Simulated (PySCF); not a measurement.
**A survey of 19F NMR shifts**

[PySCF 2.14: NMR shieldings at PBE0/pcSseg-1/GIAO; coordinates at the GFN2-xTB level; in vacuum; one conformer; relativity neglected; rapidly exchanging positions averaged]

Shieldings were converted by a linear fit to measured shifts: 19F (scatter 6.0 ppm rms, 7.0 ppm with the 5 outliers that the fit left out vs CFCl3, solution or neat liquid, with a term for F on sp3 carbon). A few per cent of atoms miss by over 2 rms, more outside the fitted compound classes.

(1) Give the 19F shifts of `CCC#CCCCF`, `N#C[SiH2]C[C@@H](F)[SiH2]N`, `C=C1[C@@H](F)[C@H]1C(C)C`.

(2) Match the shifts 13.8, -59.8, -67.9, -175.8, -215.9 ppm to `CC(C)(C)C#CCF`, `C=C1CCC(F)CC1`, `CC(=O)c1ccc(C(=O)F)o1`, `FC(F)(F)C1=NN([SiH3])CC1`, `FC(F)(F)C1=CSC[SiH2]1`.

## Answers

(1) 
```json
{"compound": "CCC#CCCCF", "environment": "fluorine on an sp3 carbon", "δ (ppm)": "-223.6"}
{"compound": "N#C[SiH2]C[C@@H](F)[SiH2]N", "environment": "fluorine on an sp3 carbon", "δ (ppm)": "-221.3"}
{"compound": "C=C1[C@@H](F)[C@H]1C(C)C", "environment": "fluorine on an sp3 carbon", "δ (ppm)": "-217.6"}
```

(2) 13.8: CC(=O)c1ccc(C(=O)F)o1 (fluorine bonded to C); -59.8: FC(F)(F)C1=CSC[SiH2]1 (fluorine of a CF3 group); -67.9: FC(F)(F)C1=NN([SiH3])CC1 (fluorine of a CF3 group); -175.8: C=C1CCC(F)CC1 (fluorine on an sp3 carbon); -215.9: CC(C)(C)C#CCF (fluorine on an sp3 carbon).

Timing: 8 timed runs behind this (PBE0/pcSseg-1 NMR shielding; inputs of 14 to 19 atoms) needed 31 s to 1.7 min of wall time each (median 40 s), on one thread of Arm Neoverse N1 or Arm Neoverse V2 (where recorded). Some hosts were shared with other jobs, which can slow a run.
